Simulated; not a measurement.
Coulomb parameter of the 5f shell of the californium ion Cf+ in the model configuration [Rn] 5f8 7s1 7p2, as a second difference U = [E(n + 0.5) + E(n - 0.5) - 2 E(n)] / (0.5)^2 with all orbitals relaxed. "Bare": the charge of the atom changes with n. "Screened": the 7p shell takes up the change at fixed total charge, which measures U(5f,5f) + U(7p,7p) - 2 U(5f,7p). Calculated with a radial shooting solver on a logarithmic mesh with Libxc functionals: scalar-relativistic Kohn-Sham, BLYP, spin-unpolarised, spherical densities, finite nucleus; Fermi nuclear charge, rms radius 5.84 fm (estimated from 0.836 A^(1/3) + 0.57 fm).

case                  configuration  E - E(n) (eV)
start              [Rn] 5f8 7s1 7p2          0.000
bare +0.5        [Rn] 5f8.5 7s1 7p2        -10.917
bare -0.5        [Rn] 5f7.5 7s1 7p2         14.381
screened +0.5  [Rn] 5f8.5 7s1 7p1.5         -7.906
screened -0.5  [Rn] 5f7.5 7s1 7p2.5          9.538

U(bare) = 13.856 eV, U(screened by 7p) = 6.527 eV, against the Slater integral F0(5f,5f) = 22.673 eV with frozen orbitals.

Timing: 5 timed runs behind this took 0.14 to 0.15 s of wall time each (median 0.15 s), on one thread (processor not recorded).
